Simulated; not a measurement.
Molecular dynamics of F₃In

The input (input.yaml):

```yaml
crystal:
  periodic: [false, false, false]
  atoms:
    - { symbol: F, position_ang: [-1.313294, -0.379055, 1.34923] }
    - { symbol: In, position_ang: [0.015398, -0.016255, -0.010216] }
    - { symbol: F, position_ang: [1.7832, -0.787036, 0.151478] }
    - { symbol: F, position_ang: [-0.429905, 1.122046, -1.510793] }
basis:
  gaussian: { orbitals: def2-SVP }
hamiltonian:
  xc: pbe0
  dispersion: d4
md:
  timestep: 2.0
  n_steps: 500
  ensemble: nve
  temperature: 300.0
  initial_velocities: maxwell_boltzmann
  seed: 833145
scf:
  lower_state_search: "off"
```

Run as:

```bash
$ dft run input.yaml --threads 1 --pin off --max-ram 2048MiB --backend cpu --events-out ev --progress --plain --runs-dir out
```

It starts from a relaxed structure.

Output, in part (step lines, the closing report, with atoms numbered from 0):

```
md step     0: t =     0.00 fs  T =   300.0 K  F+E_penalty+E_count = -13311.65226178 eV  E_kin = 0.077556 eV  conserved = -13311.57470578 eV  (11 SCF iters)
md step     1: t =     2.00 fs  T =   288.3 K  F+E_penalty+E_count = -13311.64921296 eV  E_kin = 0.074519 eV  conserved = -13311.57469379 eV  (22 SCF iters)
md step     2: t =     4.00 fs  T =   252.5 K  F+E_penalty+E_count = -13311.63986317 eV  E_kin = 0.065280 eV  conserved = -13311.57458303 eV  (22 SCF iters)
md step     3: t =     6.00 fs  T =   200.0 K  F+E_penalty+E_count = -13311.62608224 eV  E_kin = 0.051694 eV  conserved = -13311.57438809 eV  (22 SCF iters)
md step     4: t =     8.00 fs  T =   142.6 K  F+E_penalty+E_count = -13311.61101944 eV  E_kin = 0.036865 eV  conserved = -13311.57415441 eV  (22 SCF iters)
md step     5: t =    10.00 fs  T =    94.5 K  F+E_penalty+E_count = -13311.59838019 eV  E_kin = 0.024431 eV  conserved = -13311.57394918 eV  (22 SCF iters)
md step     6: t =    12.00 fs  T =    67.9 K  F+E_penalty+E_count = -13311.59138718 eV  E_kin = 0.017549 eV  conserved = -13311.57383793 eV  (15 SCF iters)
md step     7: t =    14.00 fs  T =    69.3 K  F+E_penalty+E_count = -13311.59178010 eV  E_kin = 0.017923 eV  conserved = -13311.57385703 eV  (14 SCF iters)
[... lines left out ...]
md step   497: t =   994.00 fs  T =   263.0 K  F+E_penalty+E_count = -13311.64263898 eV  E_kin = 0.068001 eV  conserved = -13311.57463765 eV  (22 SCF iters)
md step   498: t =   996.00 fs  T =   231.7 K  F+E_penalty+E_count = -13311.63445129 eV  E_kin = 0.059897 eV  conserved = -13311.57455405 eV  (21 SCF iters)
md step   499: t =   998.00 fs  T =   184.9 K  F+E_penalty+E_count = -13311.62220552 eV  E_kin = 0.047807 eV  conserved = -13311.57439890 eV  (21 SCF iters)
md step   500: t =  1000.00 fs  T =   132.4 K  F+E_penalty+E_count = -13311.60842299 eV  E_kin = 0.034220 eV  conserved = -13311.57420333 eV  (20 SCF iters)
Total energy: -13311.60846154 eV, -489.1925880291 hartree
Atom 0 at    -1.256627    -0.411102     1.354899 Å, force    -0.418119    -0.077306     0.379756 eV/Å
Atom 1 at     0.014549    -0.005280    -0.019624 Å, force    -0.324431    -0.064124     0.265031 eV/Å
Atom 2 at     1.725939    -0.799201     0.193503 Å, force     0.950721    -0.395982     0.063379 eV/Å
Atom 3 at    -0.424177     1.099930    -1.501631 Å, force    -0.208171     0.537413    -0.708166 eV/Å
Dipole moment:     0.000303     0.053615    -0.064274 e Å
```

The steps, from the saved trajectory:

```csv
time (fs),T (K),potential energy less start (eV),conserved less start (meV/atom)
0,300,0.000,0.00
32,171,0.034,0.10
64,51,0.065,0.17
96,47,0.066,0.18
128,154,0.038,0.12
160,193,0.028,0.08
192,213,0.023,0.04
224,205,0.025,0.05
256,132,0.044,0.13
288,69,0.060,0.20
320,61,0.063,0.18
352,188,0.029,0.04
384,256,0.011,0.01
416,214,0.023,0.08
448,126,0.045,0.14
480,39,0.068,0.17
512,87,0.056,0.14
544,176,0.032,0.11
576,249,0.013,0.03
608,214,0.022,0.03
640,128,0.045,0.11
672,85,0.056,0.19
704,62,0.062,0.19
736,158,0.037,0.07
768,228,0.019,0.03
800,223,0.020,0.06
832,162,0.036,0.11
864,77,0.058,0.16
896,70,0.060,0.16
928,108,0.050,0.13
960,235,0.017,0.04
992,273,0.007,0.02
```

All steps were run. The conserved energy stayed within 0.23 meV per atom of its start (net change 0.13 meV per atom), so the integration is sound. Over the second half the temperature averaged 0.51 of the 300 K drawn at the start: a run that starts near a minimum puts about half its kinetic energy into the potential. A run of 1 ps of so small a system gives no equilibrium averages.

The same pairs are bonded in the first frame and the last. Pairs count as bonded within 1.25 times the sum of covalent radii (0.12 Å more for H–H).

Last frame:

```xyz
4
Properties=species:S:1:pos:R:3
F -1.257 -0.411 1.355
In 0.015 -0.005 -0.020
F 1.726 -0.799 0.194
F -0.424 1.100 -1.502
```

The run took 12 min on 1 thread of Arm Neoverse V2, on a shared host, peak memory 0.12 GiB.
